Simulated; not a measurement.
A nudged elastic band was laid between two geometries of C₂H₅NSi (9 atoms, charge 0, multiplicity 1).

Method: UKS B3LYP-D4/def2-mTZVP.

* movable images: 5
* climbing image: yes
* spring: 5.0 eV/Å²
* optimiser: quadratic models (default)
* start path: through a guess of the saddle point
* force threshold: 0.05 eV/Å
* iteration limit: 60
* end points: relaxed

First end point:

```xyz
9
Properties=species:S:1:pos:R:3
Si -0.508 1.174 0.182
C 0.218 -0.387 -0.568
C 0.739 -1.501 0.213
N -0.415 -1.785 -0.156
H -1.765 1.557 -0.507
H -0.783 0.937 1.620
H 0.457 2.295 0.045
H 0.513 -0.345 -1.616
H 1.544 -1.945 0.786
```

Last end point:

```xyz
9
Properties=species:S:1:pos:R:3
Si -0.501 1.153 0.187
C 0.458 -0.307 -0.492
C 1.478 -1.133 0.447
N 0.353 -1.621 0.099
H -1.909 1.158 -0.294
H -0.513 1.078 1.668
H 0.144 2.412 -0.260
H 0.729 -0.301 -1.546
H -0.238 -2.441 0.192
```

Which bonds break or form, and what moves?

Bonds broken: C3–H9. Bonds formed: N4–H9.

Give the energies along the band, and the barrier.

It converged. The highest image is number 3 of 0 to 6, 2.90 eV above the first end and 1.62 eV above the last; the last end lies 1.27 eV above the first. Neighbouring images differ by up to 1.7 eV, so the band resolves the path poorly. A vibrational analysis at the climbing image gives one clearly imaginary mode, 1477i cm⁻¹: a first-order saddle point. The orbitals stay closed-shell, which can raise the energy where a bond breaks towards radicals; this wasn't checked here.

```
image  path coordinate (Å)  energy (eV)  C3–H9 (Å)  N4–H9 (Å)
    0                 0.00         0.00       1.08       2.18
    1                 0.58         0.10       1.08       2.15
    2                 1.15         1.20       1.07       1.82
    3                 1.73         2.90       1.26       1.26
    4                 2.27         1.95       1.78       1.03
    5                 2.82         1.38       2.11       1.01
    6                 3.36         1.27       2.17       1.01
```

What is the geometry of the highest image?


```xyz
9
Properties=species:S:1:pos:R:3:forces:R:3
Si -0.527 1.192 0.174 0.00 -0.02 0.00
C 0.325 -0.362 -0.435 -0.01 -0.02 -0.01
C 1.041 -1.233 0.572 0.03 0.01 0.01
N -0.150 -1.666 0.135 0.01 0.01 -0.01
H -1.882 1.316 -0.415 0.00 0.01 0.00
H -0.633 1.139 1.650 -0.01 0.01 0.00
H 0.286 2.360 -0.243 0.00 0.00 0.00
H 0.647 -0.379 -1.474 0.00 0.00 0.00
H 0.893 -2.368 0.037 -0.02 0.00 0.00
```

Run time: 3.4 min on 2 threads of Arm Neoverse V1, on a shared host, peak memory 0.23 GiB.
